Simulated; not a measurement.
Results of a calculation; reference values are marked as such.
Question: The table gives one normalised radial function P(r) = r R(r) of Fm+ in [Rn] 5f12 7p1 (r in bohr). Level of theory: scalar-relativistic Kohn-Sham, BLYP, spin-polarised, spherical densities, finite nucleus; open shells are filled with parallel spins first (spin-orbit coupling, left out, can overturn this in heavy ions); Fermi nuclear charge, rms radius 5.89 fm (estimated from 0.836 A^(1/3) + 0.57 fm) (a radial shooting solver on a logarithmic mesh with Libxc functionals).

r,P
0.0005871,0.0013
0.000815,0.0022
0.001131,0.0037
0.001571,0.0061
0.00218,0.0102
0.003027,0.0168
0.004202,0.0273
0.005833,0.0437
0.008097,0.0678
0.01124,0.1004
0.0156,0.1383
0.02166,0.1694
0.03007,0.1683
0.04141,0.1039
0.05748,-0.0399
0.0798,-0.1999
0.1108,-0.2169
0.1538,0.0206
0.2135,0.3070
0.2963,0.2011
0.4114,-0.2901
0.5711,-0.4574
0.7927,0.0961
1.1,0.7688
1.528,0.9105
2.104,0.6045
2.92,0.2437
4.054,0.0567
5.628,0.0065
7.813,0.0003
10.85,0.0000
15.06,0.0000

Which n and l does it have? It may be an empty orbital.

Answer: n = 6, l = 1: the number of nodes gives n - l - 1 = 4, the rise at small r (about r^(l+1), flatter next to the nucleus through relativity) gives l, and the extent must fit the shell. The curve is that of 6p up; the table hardly tells the two spins apart. 6p up: eigenvalue -33.673 eV, 4 radial nodes at r = 0.0532, 0.151, 0.342, 0.760 bohr, <r> = 1.60 bohr, 90 % of the charge inside 2.33 bohr.

Timing: the run behind this took 0.4 s of wall time on one thread (processor not recorded).
